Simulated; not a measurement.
Species: P2+. Configuration: [Ne] 3s2 3p1. Calculated with a radial shooting solver on a logarithmic mesh with Libxc functionals: scalar-relativistic Kohn-Sham, OLYP, spin-polarised, spherical densities, point nucleus; open shells are filled with parallel spins first.

Normalised radial functions P(r) = r R(r), r in bohr:

| r | 3d up |
|---|---|
| 0.004318 | 0.0000 |
| 0.004868 | 0.0000 |
| 0.005533 | 0.0000 |
| 0.006289 | 0.0000 |
| 0.007147 | 0.0000 |
| 0.008059 | 0.0000 |
| 0.009159 | 0.0000 |
| 0.01041 | 0.0000 |
| 0.01183 | 0.0000 |
| 0.01334 | 0.0000 |
| 0.01516 | 0.0000 |
| 0.01723 | 0.0000 |
| 0.01958 | 0.0000 |
| 0.02208 | 0.0001 |
| 0.0251 | 0.0001 |
| 0.02852 | 0.0001 |
| 0.03242 | 0.0002 |
| 0.03655 | 0.0003 |
| 0.04154 | 0.0004 |
| 0.04722 | 0.0005 |
| 0.05366 | 0.0008 |
| 0.06099 | 0.0011 |
| 0.06877 | 0.0015 |
| 0.07816 | 0.0021 |
| 0.08883 | 0.0030 |
| 0.101 | 0.0041 |
| 0.1138 | 0.0056 |
| 0.1294 | 0.0077 |
| 0.147 | 0.0106 |
| 0.1671 | 0.0144 |
| 0.1884 | 0.0190 |
| 0.2142 | 0.0255 |
| 0.2434 | 0.0337 |
| 0.2766 | 0.0443 |
| 0.3119 | 0.0566 |
| 0.3545 | 0.0728 |
| 0.4029 | 0.0926 |
| 0.4579 | 0.1165 |
| 0.5163 | 0.1431 |
| 0.5868 | 0.1760 |
| 0.667 | 0.2139 |
| 0.758 | 0.2567 |
| 0.8616 | 0.3045 |
| 0.9714 | 0.3534 |
| 1.104 | 0.4099 |
| 1.255 | 0.4685 |
| 1.426 | 0.5244 |
| 1.608 | 0.5691 |
| 1.828 | 0.6025 |
| 2.077 | 0.6150 |
| 2.361 | 0.6031 |
| 2.662 | 0.5718 |
| 3.025 | 0.5226 |
| 3.438 | 0.4615 |
| 3.908 | 0.3892 |
| 4.406 | 0.3127 |
| 5.008 | 0.2289 |
| 5.692 | 0.1531 |
| 6.469 | 0.0929 |
| 7.294 | 0.0529 |
| 8.289 | 0.0259 |
| 9.421 | 0.0112 |

3d up (empty): eigenvalue -12.421 eV, 0 radial nodes, <r> = 2.68 bohr, 90 % of the charge inside 4.28 bohr.

Run time: the calculation behind this took 0.1 s (wall time) on one thread (processor not recorded).
